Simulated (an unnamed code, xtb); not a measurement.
# Two structures of CH4BGaSi

We compare a, a singlet given by its coordinates, with b, a singlet given by its coordinates. Both are isolated molecules in the gas phase, relaxed with PBE0-D3(BJ)/def2-SVP.

a (Å):

```tsv
atom	x (Å)	y (Å)	z (Å)
C	-1.1123	0.9021	1.4899
B	-0.5415	1.2483	2.6787
Ga	-0.8100	-1.1177	1.1932
Si	-2.0447	1.4229	0.0049
H	-3.4075	1.9468	0.3244
H	-1.3116	2.4286	-0.8227
H	-0.0091	1.4267	3.7268
H	-2.2343	0.1954	-0.8570
```

Close contacts (Å): C1–B2 1.36, C1–Ga3 2.06, C1–Si4 1.83, B2–H7 1.19, Si4–H5 1.49, Si4–H6 1.49, Si4–H8 1.51.

b (Å):

```json
{"atom": "C", "x (Å)": "-0.5771", "y (Å)": "0.8858", "z (Å)": "0.8500"}
{"atom": "B", "x (Å)": "-1.0466", "y (Å)": "1.2161", "z (Å)": "2.2046"}
{"atom": "Ga", "x (Å)": "-1.4115", "y (Å)": "-0.7781", "z (Å)": "-0.1825"}
{"atom": "Si", "x (Å)": "-2.3370", "y (Å)": "1.6067", "z (Å)": "0.8084"}
{"atom": "H", "x (Å)": "-2.7197", "y (Å)": "2.8421", "z (Å)": "0.0647"}
{"atom": "H", "x (Å)": "-3.1788", "y (Å)": "0.4493", "z (Å)": "0.2344"}
{"atom": "H", "x (Å)": "-0.7008", "y (Å)": "1.3244", "z (Å)": "3.3481"}
{"atom": "H", "x (Å)": "0.4203", "y (Å)": "0.9267", "z (Å)": "0.3900"}
```

Close contacts (Å): C1–B2 1.47, C1–Ga3 2.13, C1–Si4 1.90, B2–Si4 1.94, Ga3–Si4 2.74, C1–H8 1.10, B2–H7 1.20, Ga3–H6 2.19, Si4–H5 1.49, Si4–H6 1.54.

Estimate E(b) − E(a) at the level CCSD(T)/def2-SVP + ΔMP2/def2-TZVPP.

Calculated at CCSD(T)/def2-SVP + ΔMP2/def2-TZVPP: E(b) − E(a) = +9.0 kcal/mol, so structure a lies lower.

The same difference at several levels:

| level | geometry | E(b) − E(a) (kcal/mol) | departure from the last row (kcal/mol) | job, with rough time for the two |
| --- | --- | --- | --- | --- |
| PBE0-D3(BJ)/def2-SVP | PBE0-D3(BJ)/def2-SVP | +2.3 | −6.7 | optimisation, 17 s |
| HF/def2-SVP | PBE0-D3(BJ)/def2-SVP | +18.9 | +10.0 | part of the CCSD(T) run |
| MP2/def2-SVP | PBE0-D3(BJ)/def2-SVP | +8.9 | −0.1 | part of the CCSD(T) run |
| CCSD(T)/def2-SVP | PBE0-D3(BJ)/def2-SVP | +9.0 | 0.0 | single point |
| CCSD(T)/def2-SVP + ΔMP2/def2-TZVPP | PBE0-D3(BJ)/def2-SVP | +9.0 |  | single point, 7.8 s |

None of the levels shown reverses the order. The largest departure from CCSD(T)/def2-SVP + ΔMP2/def2-TZVPP is that of HF/def2-SVP, 10.0 kcal/mol. Levels run at GFN2-xTB geometries aren't shown. The last row adds to CCSD(T) the change of the MP2 difference between the two basis sets, here 0.0 kcal/mol.

With harmonic frequencies from PBE0-D3(BJ)/def2-SVP (ideal gas, rigid rotor, one conformer each, 298.15 K, 1 atm): the zero-point term adds +1.1 kcal/mol; ΔH is +9.5 and ΔG +11.2 kcal/mol.

The correlated steps freeze 16 core orbitals; the filled d shell of Ga is correlated, in a basis made for valence electrons. Mirror images aren't counted in ΔG. Programs: unnamed code; the last row on 2 threads of AMD EPYC 9R45 96-Core Processor (Zen 5) on a shared host.
